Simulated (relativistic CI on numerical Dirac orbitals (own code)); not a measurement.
# Level scheme of Fr⁶⁸⁺

Calculated at this level of theory: Dirac-Coulomb-Breit CI, orbitals from a KLI potential per configuration, QED by a radiative potential, unscaled Slater integrals (own radial code, finite nucleus).

Configurations in the expansion (outside the closed core [Ne]): 3s2 3p6 3d, 3s2 3p5 3d2, 3s 3p6 3d2, 3s2 3p6 4s, 3s2 3p6 4p, 3s2 3p6 4d, 3s2 3p5 3d 4s, 3s2 3p6 4f, 3s2 3p5 3d 4p, 3p6 3d3, 3p5 3d4, 3p5 3d3 4s. Double excitations out of closed p, d and f shells are left out; levels of such configurations are missing from the list, as are those of other unlisted configurations, and high levels can miss mixing partners. These lack a partner that the ground configuration has and come out too high: 3s2 3p5 3d 4p.

The lowest level is 3s2 3p6 3d 2D_3/2, with 100 % of that term; Hund's rules for 3s2 3p6 3d give 2D with J = 3/2, in agreement.

| No. | Configuration | Term | J | E (Ry) | % | Lifetime (s) | jj configuration (%) |
| --- | --- | --- | --- | --- | --- | --- | --- |
| 1 | 3s2 3p6 3d | 2D | 3/2 | 0.0000 | 100 |  | 3d3/2 (100) |
| 2 | 3s2 3p6 3d | 2D | 5/2 | 12.0994 | 100 | 4.04e-08 | 3d5/2 (100) |
| 3 | 3s2 3p5 3d2 | 4D° | 3/2 | 23.0643 | 35 | 2.06e-10 | 3p3/2^3 3d3/2^2 (100) |
| 4 | 3s2 3p5 3d2 | 4D° | 1/2 | 23.4042 | 78 | 3.67e-11 | 3p3/2^3 3d3/2^2 (97) |
| 5 | 3s2 3p5 3d2 | 4F° | 5/2 | 23.7109 | 32 | 6.98e-11 | 3p3/2^3 3d3/2^2 (99) |
| 6 | 3s2 3p5 3d2 | 2G° | 7/2 | 23.8552 | 36 | 4.66e-07 | 3p3/2^3 3d3/2^2 (100) |
| 7 | 3s2 3p5 3d2 | 2P° | 3/2 | 26.0992 | 35 | 1.81e-10 | 3p3/2^3 3d3/2^2 (99) |
| 8 | 3s2 3p5 3d2 | 4D° | 5/2 | 34.5913 | 49 | 3.41e-09 | 3p3/2^3 3d3/2 3d5/2 (100) |
| 9 | 3s2 3p5 3d2 | 4G° | 9/2 | 34.9428 | 70 | 3.09e-08 | 3p3/2^3 3d3/2 3d5/2 (100) |
| 10 | 3s2 3p5 3d2 | 4F° | 7/2 | 35.2909 | 49 | 5.68e-11 | 3p3/2^3 3d3/2 3d5/2 (99) |
| 11 | 3s2 3p5 3d2 | 4D° | 3/2 | 35.6876 | 48 | 2.13e-11 | 3p3/2^3 3d3/2 3d5/2 (98) |
| 12 | 3s2 3p5 3d2 | 4P° | 5/2 | 35.8332 | 41 | 6.14e-11 | 3p3/2^3 3d3/2 3d5/2 (99) |
| 13 | 3s2 3p5 3d2 | 2H° | 11/2 | 35.9245 | 74 | 7.59e-05 | 3p3/2^3 3d3/2 3d5/2 (99) |
| 14 | 3s2 3p5 3d2 | 2G° | 7/2 | 36.0784 | 42 | 3.24e-10 | 3p3/2^3 3d3/2 3d5/2 (100) |
| 15 | 3s2 3p5 3d2 | 2S° | 1/2 | 36.7342 | 35 | 8.29e-10 | 3p3/2^3 3d3/2 3d5/2 (100) |
| 16 | 3s2 3p5 3d2 | 2F° | 7/2 | 37.1137 | 36 | 1.68e-10 | 3p3/2^3 3d3/2 3d5/2 (99) |
| 17 | 3s2 3p5 3d2 | 4D° | 5/2 | 37.2793 | 49 | 1.30e-10 | 3p3/2^3 3d3/2 3d5/2 (100) |
| 18 | 3s2 3p5 3d2 | 2G° | 9/2 | 37.5480 | 64 | 1.01e-06 | 3p3/2^3 3d3/2 3d5/2 (99) |
| 19 | 3s2 3p5 3d2 | 4S° | 3/2 | 37.6277 | 37 | 1.64e-10 | 3p3/2^3 3d3/2 3d5/2 (99) |
| 20 | 3s2 3p5 3d2 | 2D° | 3/2 | 39.3227 | 46 | 5.08e-13 | 3p3/2^3 3d3/2 3d5/2 (98) |
| 21 | 3s2 3p5 3d2 | 2F° | 5/2 | 39.8957 | 81 | 4.15e-13 | 3p3/2^3 3d3/2 3d5/2 (98) |
| 22 | 3s2 3p5 3d2 | 2P° | 1/2 | 40.4472 | 74 | 3.85e-13 | 3p3/2^3 3d3/2 3d5/2 (97) |
| 23 | 3s2 3p5 3d2 | 4G° | 11/2 | 46.9825 | 74 | 2.24e-08 | 3p3/2^3 3d5/2^2 (99) |
| 24 | 3s2 3p5 3d2 | 2D° | 5/2 | 47.7560 | 53 | 2.12e-10 | 3p3/2^3 3d5/2^2 (100) |
| 25 | 3s2 3p5 3d2 | 4F° | 9/2 | 47.9652 | 50 | 2.01e-08 | 3p3/2^3 3d5/2^2 (99) |
| 26 | 3s2 3p5 3d2 | 2F° | 7/2 | 48.3056 | 51 | 4.25e-12 | 3p3/2^3 3d5/2^2 (99) |
| 27 | 3s2 3p5 3d2 | 2P° | 1/2 | 48.9870 | 59 | 1.63e-10 | 3p3/2^3 3d5/2^2 (100) |
| 28 | 3s2 3p5 3d2 | 2F° | 7/2 | 50.3262 | 46 | 1.28e-12 | 3p3/2^3 3d5/2^2 (98) |
| 29 | 3s2 3p5 3d2 | 2P° | 3/2 | 51.1638 | 52 | 1.28e-11 | 3p3/2^3 3d5/2^2 (100) |
| 30 | 3s2 3p5 3d2 | 2D° | 5/2 | 52.0975 | 57 | 3.63e-13 | 3p3/2^3 3d5/2^2 (98) |

Energies count from the lowest computed level; ° marks odd parity; lifetimes are radiative, by E1, M1, E2, M2, E3 decay to levels of this space only. Filled j subshells are mostly left out of the jj labels.

The mean weight of the leading LS term, summed over parents, in these 30 levels is 55 %, and that of the leading jj configuration (from the same eigenvectors) 99 %, so jj coupling describes them better and the LS labels are nominal.

At this charge energies of transitions that change n are usually good to better than 1 %, and those within a shell (Δn = 0) to a few per cent.

LS names give the leading component of a level, which can be under half, so a name can repeat, a term be missing and a line seem to break the LS rules.

Timing: the calculation behind this took 0.38 s of wall time on one thread of Intel Xeon 6975P-C (Granite Rapids). The host was shared with other jobs, which can slow a run.
